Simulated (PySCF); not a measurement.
A PySCF script (with the pyscf-properties extension) for the NMR shieldings of SMILES C[N]([GeH3])/C=C\[SiH2]C#N, C4H10GeN2Si, on a GFN2-xTB geometry:

```python
import basis_set_exchange as bse
import numpy as np
from pyscf import gto, dft
from pyscf.prop import nmr

atoms = """
C    -0.438493    1.148001   -0.553841
N    -1.077656   -0.039884   -0.031865
Ge   -2.722444    0.140429    0.764186
C    -0.372939   -1.205701    0.070788
C     0.913037   -1.493921   -0.187224
Si    2.403359   -0.476524   -0.653444
C     2.648790    0.902151    0.592627
N     2.777698    1.739498    1.365327
H     0.027790    0.931594   -1.515689
H    -1.199668    1.916405   -0.702023
H     0.318616    1.539916    0.128006
H    -3.545855    0.961828   -0.180281
H    -2.617668    0.852828    2.081852
H    -3.257169   -1.242648    0.945399
H    -1.017275   -2.018099    0.405048
H     1.155113   -2.542692   -0.055916
H     2.388053    0.196826   -1.961194
H     3.607953   -1.303692   -0.523412
"""
names = dict.fromkeys(["C", "N", "Ge", "Si", "H"], "pcSseg-1")
basis = {el: gto.basis.parse(bse.get_basis(n, elements=[el], fmt="nwchem")) for el, n in names.items()}
mol = gto.M(atom=atoms, basis=basis, charge=0, verbose=0)
mf = dft.RKS(mol, xc="PBE0")
mf.grids.level = 2
mf.grids.alignment = dft.numint.BLKSIZE   # the property module wants whole blocks of grid points
mf.conv_tol = 1e-9
mf.kernel()

calc = nmr.RKS(mf)   # GIAO
C = mf.mo_coeff
Co = C[:, mf.mo_occ > 0]
resp = mf.gen_response(singlet=True, hermi=2)
def vind(x):   # induced exchange potential for any number of trial vectors
    d = np.einsum("pi,xij,qj->xpq", C, 2 * x.reshape(-1, C.shape[1], Co.shape[1]), Co, optimize=True)
    return np.einsum("xpq,pi,qj->xij", resp(d - d.transpose(0, 2, 1)), C, Co, optimize=True).ravel()
mo1, _ = nmr.rhf.solve_mo1(calc, with_cphf=vind)
sigma = calc.kernel(mo1)
for i, s in enumerate(sigma):   # ppm
    w = np.linalg.eigvalsh((s + s.T) / 2)
    print("%2d %-2s iso %8.1f  s11 %8.1f  s22 %8.1f  s33 %8.1f" % (i, mol.atom_pure_symbol(i), w.mean(), *w))
```

Question: What does it print?

Answer: 
```
 0 C  iso    150.2  s11    129.2  s22    139.6  s33    181.8
 1 N  iso    173.8  s11     92.6  s22    205.6  s33    223.3
 2 Ge iso   1434.4  s11   1300.7  s22   1358.1  s33   1644.4
 3 C  iso     24.3  s11    -91.9  s22     42.9  s33    121.9
 4 C  iso    115.3  s11     37.6  s22    132.2  s33    176.0
 5 Si iso    431.7  s11    398.9  s22    427.2  s33    469.2
 6 C  iso     56.5  s11    -68.3  s22    -51.1  s33    288.9
 7 N  iso    -93.0  s11   -283.2  s22   -268.4  s33    272.5
 8 H  iso     28.3  s11     24.3  s22     26.9  s33     33.6
 9 H  iso     29.0  s11     23.3  s22     29.3  s33     34.5
10 H  iso     27.3  s11     22.0  s22     25.1  s33     34.9
11 H  iso     27.2  s11     20.3  s22     23.1  s33     38.1
12 H  iso     26.8  s11     19.9  s22     22.5  s33     38.0
13 H  iso     27.2  s11     20.4  s22     23.1  s33     38.0
14 H  iso     24.9  s11     19.7  s22     24.3  s33     30.6
15 H  iso     28.0  s11     24.1  s22     28.6  s33     31.2
16 H  iso     26.5  s11     23.6  s22     24.9  s33     31.0
17 H  iso     27.2  s11     23.9  s22     25.2  s33     32.6
```

These numbers come from an equivalent density-fitted implementation of the same equations, which agrees with the script to about 0.01 ppm for H and up to a few tenths of a ppm for heavy atoms, so last digits may differ.

Relativistic effects, spin–orbit coupling among them, are left out; they matter for Ge and for the light atoms bonded to it.

Size and cost of the density-fitted run: 217 basis functions, 2 min wall time on 1 thread of an Intel Xeon, shared host; peak memory 1.1 GiB.
